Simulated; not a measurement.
**What each rung costs, and what it gives**

Saddle point of C$_{2}$H$_{3}$AlCl$_{2}$, closed shell (AlHCl₂ ([Cl][AlH][Cl]) + C₂H₂ (C#C) → C₂H₃AlCl₂ ([CH2][CH][Al]([Cl])[Cl]); bonds formed: Al1–C5, H2–C6; bonds broken: Al1–H2), PBE0-D4/def2-TZVP structure:

```xyz
8
angstrom
Al -0.9274 0.1529 -0.3089
H -0.7799 -1.2525 0.5004
Cl -1.2484 -0.0805 -2.3725
Cl -2.0012 1.6290 0.7324
C 1.1102 0.4564 0.0185
C 0.9612 -0.6358 0.5826
H 1.7424 1.2719 -0.2764
H 1.1430 -1.5412 1.1239
```

Barriers are electronic and count from the start structure reached by relaxing down the imaginary mode.

Basis: as named in each row; cores frozen in the correlated methods. B3LYP uses VWN-RPA correlation. Extrapolation: Hartree–Fock as exp(−7.88 √X), correlation as X^−2.97.

Times are rough, for one single point on 4 threads of a shared host (Arm Neoverse V2).

The estimate by CCSD(T) at an estimated basis limit (MP2 extrapolated from triple and quadruple zeta, plus CCSD(T) − MP2 in triple zeta) is 0.747 eV.

| method | basis | time (s) | barrier (eV) | method less estimate |
| --- | --- | --- | --- | --- |
| HF | STO-3G | under 1 | 1.222 | 0.475 |
| PBE-D4 | STO-3G | under 1 | 0.490 | -0.257 |
| SPW92 | def2-SVP | under 1 | 0.247 | -0.500 |
| B3LYP-D4 | 6-31G | under 1 | 0.804 | 0.056 |
| PBE-D4 | def2-SVP | under 1 | 0.397 | -0.350 |
| PBE0-D4 | def2-SVP | under 1 | 0.483 | -0.265 |
| SPW92 | def2-TZVPP | 1 | 0.310 | -0.437 |
| PBE-D4 | def2-TZVPP | 2 | 0.446 | -0.302 |
| BLYP-D4 | def2-TZVPP | 2 | 0.578 | -0.169 |
| CCSD(T) | def2-SVP | 2 | 0.739 | -0.008 |
| B3LYP-D4 | def2-TZVPP | 2 | 0.629 | -0.118 |
| BHLYP-D4 | def2-TZVPP | 2 | 0.727 | -0.020 |
| CAM-B3LYP-D4 | def2-TZVPP | 3 | 0.674 | -0.073 |
| PBE0-D4 | def2-TZVPP | 3 | 0.528 | -0.219 |
| r2SCAN-D4 | def2-TZVPP | 4 | 0.480 | -0.267 |
| RPA on PBE | def2-TZVPP | 4 | 0.694 | -0.054 |
| wB97M-V | def2-SVP | 4 | 0.629 | -0.118 |
| PBE-QIDH | def2-TZVPP | 4 | 0.658 | -0.089 |
| B2PLYP | def2-TZVPP | 5 | 0.699 | -0.048 |
| r2SCAN0-D4 | def2-TZVPP | 5 | 0.552 | -0.195 |
| wB97X-V | def2-TZVPP | 6 | 0.677 | -0.070 |
| wB97M-V | def2-TZVPP | 8 | 0.691 | -0.056 |
| B97M-V | def2-TZVPP | 8 | 0.541 | -0.206 |
| MP2 | def2-QZVPP | 14 | 0.831 | 0.084 |
| CCSD(T) | def2-TZVPP | 76 | 0.745 | -0.002 |

All methods are single points on the PBE0-D4 structures.

The T1 diagnostic stays at or below 0.016.

Labels in which every atom is bracketed show which atoms are joined, not bond orders.
